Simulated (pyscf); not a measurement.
Rearrangement: H₂C=CH–CH₂–OH → cyclic C₃H₆O (SMILES OC1CC1)

Gas phase, singlet surface, charge 0. Bonds broken: C3–O4. Bonds formed: C1–C3, C2–O4. Single points on ωB97X-D3(BJ)/def2-SVP structures (PySCF, gas phase). MP2 and CC: frozen core, UHF for open shells. ΔMP2 is the change of the MP2 total energy from the triple- to the quadruple-zeta basis.

Transition state (Å):

```xyz
10

C      0.1675     0.5055     0.7303
C     -0.5585    -0.4305    -0.0367
C     -0.9671     0.1212    -1.2770
O     -2.1840    -0.6771     0.2196
H      0.8657     0.1944     1.5109
H     -0.0258     1.5749     0.6061
H     -0.2034    -1.4668    -0.0412
H     -0.9952    -0.4482    -2.2125
H     -1.2271     1.1834    -1.3117
H     -2.4426     0.1473     0.6631
```

One imaginary mode, 841i cm⁻¹; descent along it reached the two sides named.

```tsv
bond	change	reactant side (Å)	saddle	product side
C3–O4	breaks	1.412	2.088	2.530
C1–C3	forms	2.515	2.338	1.518
C2–O4	forms	2.422	1.664	1.393
```

Electronic energies relative to the reactant's lowest minimum found (kcal/mol):

```tsv
level	barrier	reaction energy	reverse barrier
ωB97X-D3(BJ)/def2-TZVP	92.5	+5.0	87.5
PBE/def2-TZVP	72.6	+5.0	67.6
r²SCAN/def2-TZVP	78.7	+5.5	73.1
B3LYP-D3(BJ)/def2-TZVP	81.8	+9.2	72.6
PBE0-D3(BJ)/def2-TZVP	85.7	+3.9	81.8
M06-2X/def2-TZVP	94.0	+4.6	89.4
ωB97M-D3(BJ)/def2-TZVP	90.1	+6.7	83.4
HF/def2-TZVP	111.7	+10.3	101.3
MP2/def2-QZVPP	85.2	+5.6	79.6
CCSD/def2-TZVPP	92.8	+7.7	85.0
CCSD(T)/def2-TZVPP	82.7	+8.0	74.7
CCSD(T)/def2-TZVPP + ΔMP2(QZVPP)	82.0	+8.0	74.0
```

With CCSD(T)/def2-TZVPP + ΔMP2(QZVPP) energies and thermal terms (ideal gas, 1 atm, RRHO with modes under 100 cm⁻¹ raised to 100, one conformer, R ln 2 for chiral ones without a mode under 150 cm⁻¹), in kcal/mol:

```json
[
 {"T (K)": "298", "ΔH‡": "78.8", "ΔG‡": "79.1", "ΔH": "+7.9", "ΔG": "+8.6"},
 {"T (K)": "600", "ΔH‡": "79.1", "ΔG‡": "79.3", "ΔH": "+7.9", "ΔG": "+9.3"},
 {"T (K)": "900", "ΔH‡": "79.0", "ΔG‡": "79.5", "ΔH": "+8.0", "ΔG": "+10.0"},
 {"T (K)": "1200", "ΔH‡": "78.7", "ΔG‡": "79.7", "ΔH": "+8.0", "ΔG": "+10.7"}
]
```

A lower saddle of the same reactant moves OH from one end carbon to the other and gives H₂C=CH–CH₂–OH again, so no new product (barrier +73.8 kcal/mol at ωB97M-D3(BJ)/def2-TZVP, against +90.1 kcal/mol here). H₂C=CH–CH₂–OH lies 10.6 kcal/mol over its isomer H₂C=C(CH₃)–OH (electronic energy, ωB97M-D3(BJ)/def2-TZVP). cyclic C₃H₆O (SMILES OC1CC1) lies 17.3 kcal/mol over its isomer H₂C=C(CH₃)–OH (electronic energy, ωB97M-D3(BJ)/def2-TZVP). This is the saddle that the search found; another between the same sides may lie lower. The saddle was optimised with a restricted solution that is unstable towards spin polarisation, so biradical character is likely and single-reference numbers are less safe. The CCSD(T) − MP2 part came from the unnamed code, without density fitting, on the same reference. The largest closed-shell T1 diagnostic is 0.042, which may signal static correlation.
